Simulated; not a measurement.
C₃H₇FSi, SMILES `C=CC[SiH2]F`, relaxed with RKS PBE-D4/def2-SVP from a rough embedded geometry. The force threshold is 0.03 eV/Å; the program also tests the step.

Total charge 0; spin multiplicity 1.

Start:

```xyz
12

C    -1.045   -1.659    0.743
C    -0.968   -0.384    0.389
C     0.306    0.393    0.471
Si    0.978    1.102   -1.027
F     2.295    1.963   -0.769
H    -2.065   -2.195    0.622
H    -0.246   -2.275    1.077
H    -1.867    0.159    0.108
H     1.116   -0.283    0.956
H     0.169    1.196    1.207
H    -0.011    1.981   -1.736
H     1.341    0.002   -2.041
```

**Question.** How much energy does the relaxation release, and in how many steps? (An estimate is asked.)

**Answer.** The program gave: 9.08 kcal/mol, in 10 steps, 1 of them rejected.

**Question.** Which bonds change most? (Estimate.)

**Answer.** Computed: C3–Si4 from 1.789 to 1.892 Å; C1–H6 from 1.159 to 1.101 Å; C3–H9 from 1.160 to 1.110 Å; Si4–F5 from 1.595 to 1.645 Å.

**Question.** Give the relaxed structure. (An estimate is asked.)

**Answer.** The program gave:
```xyz
12

C    -1.051   -1.639    0.499
C    -0.941   -0.297    0.547
C     0.342    0.469    0.687
Si    0.932    0.954   -1.044
F     2.208    1.986   -0.938
H    -2.027   -2.127    0.348
H    -0.174   -2.297    0.618
H    -1.855    0.312    0.411
H     1.137   -0.140    1.165
H     0.213    1.393    1.290
H    -0.167    1.655   -1.793
H     1.382   -0.270   -1.789
```
